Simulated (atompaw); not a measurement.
How hard is this thorium (Th) PAW (atompaw) potential?

atompaw 4.2.0.5 input, output lines left out:

```
Th 90
LDA-PW scalarrelativistic loggrid 2001 logderivrange -2 5 176
7 7 6 5 0 0
7 1 0
6 2 1
5 3 1
0 0 0
c
c
c
c
c
c
v
c
c
c
c
c
v
c
c
c
v
c
v
3
3.00 2.45 2.85 2.92
y
0.35
n
y
1.45
n
y
0.3
n
y
2.05
n
custom polynom vanderbiltortho besselshape
4 -0.5 ultrasoft
3.00
3.00
3.00
3.00
3.00
3.00
3.00
3.00
```

The pseudo-atom Hamiltonian at the reference potential is diagonalised in spherical Bessel functions j_l(qr) that vanish at 20 bohr, with q² up to the cutoff. All-electron valence levels (Ry): 7s -0.3108, 7p -0.0920, 6d -0.1832, 5f -0.1038.

Q: How do the lowest levels (Ry) of each channel move with the cutoff, and are there ghosts?

A:

```tsv
cutoff (Ry)	s #1	s #2	s #3	p #1	p #2	p #3	d #1	f #1	Σ f·Δε (mRy)
8	-3.4865	-0.3106	0.0005	-1.5931	-0.0918	0.0508	-0.1826	0.0536	158.6
10	-3.4874	-0.3107	0.0005	-1.5977	-0.0919	0.0508	-0.1830	-0.0823	21.9
12	-3.4876	-0.3108	0.0005	-1.5981	-0.0919	0.0508	-0.1831	-0.1014	2.6
15	-3.4878	-0.3108	0.0005	-1.5981	-0.0920	0.0508	-0.1831	-0.1026	1.4
18	-3.4880	-0.3108	0.0005	-1.5981	-0.0920	0.0508	-0.1832	-0.1030	0.8
21	-3.4880	-0.3108	0.0005	-1.5982	-0.0920	0.0508	-0.1832	-0.1036	0.3
25	-3.4880	-0.3108	0.0005	-1.5982	-0.0920	0.0508	-0.1832	-0.1037	0.1
400	-3.4880	-0.3108	0.0005	-1.5982	-0.0920	0.0508	-0.1832	-0.1038	0.0
```

Result: ghost states, extra bound levels that the all-electron valence spectrum of the same l lacks: s at -47.5 eV, p at -21.7 eV (a true bound ghost makes a file unfit for plane-wave use); 10 mRy is reached at 12 Ry and 1 mRy at 18 Ry.

The atompaw run behind this took 39 s on one thread (processor not recorded).
